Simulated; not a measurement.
The polonium ion Po7+ is in [Xe] 4f14 5d9. Calculated with a radial shooting solver on a logarithmic mesh with Libxc functionals: scalar-relativistic Kohn-Sham, PBE, spin-polarised, spherical densities, finite nucleus; Fermi nuclear charge, rms radius of each element as measured or else 0.836 A^(1/3) + 0.57 fm. Open shells are filled with parallel spins first. One electron is removed from 5d, 5s, 4f, 5p in turn, with full relaxation. Which removal costs least, and what does each cost?

Answer. 5d 128.75 eV; 5p 205.46 eV; 5s 272.74 eV; 4f 282.72 eV. The 5d electron leaves first.

Cost: 5 timed runs behind this took 0.2 to 0.25 s of wall time each (median 0.21 s), on one thread (processor not recorded).
